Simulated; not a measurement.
Species: Cu II. Configuration: [Ne] 3s1.75 3p6 3d10 4s0.25 (fractional occupations, a model configuration).

All-electron calculation, non-relativistic Kohn-Sham, exchange-only PBE, spin-polarised, spherical densities, point nucleus; open shells are filled with parallel spins first. Program: a radial shooting solver on a logarithmic mesh with Libxc functionals.

Energy parts (hartree):
total: -1637.68512
kinetic: 1637.68512
electron-nucleus: -3912.54093
Hartree: 702.45169
exchange: -65.28100

Orbitals (lengths in bohr, moments of r in powers of bohr):
orbital,occ.,eigenvalue (hartree),<1/r>
1s up,1,-321.8527,28.51
1s down,1,-321.8463,28.51
2s up,1,-38.56775,6.193
2s down,1,-38.56192,6.193
2p up,3,-33.86224,6.157
2p down,3,-33.85632,6.156
3s up,1,-4.42446,1.961
3s down,0.75,-4.40738,1.960
3p up,3,-2.96098,1.830
3p down,3,-2.94489,1.829
3d up,5,-0.53126,1.405
3d down,5,-0.51783,1.403
4s up,0.25,-0.43206,0.4863
4s down,0,-0.41972,0.4868
4p up,0,-0.24626,0.3608
4p down,0,-0.23329,0.3622

The highest occupied level is 4s up at -11.757 eV. Virial ratio -V/T = 2.00000.

Run on one thread of a shared host, so times are rough (Intel(R) Xeon(R) Platinum 8259CL CPU @ 2.50GHz): 0.25 s of CPU time, 0.25 s wall, 16 iterations on 2602 mesh points.
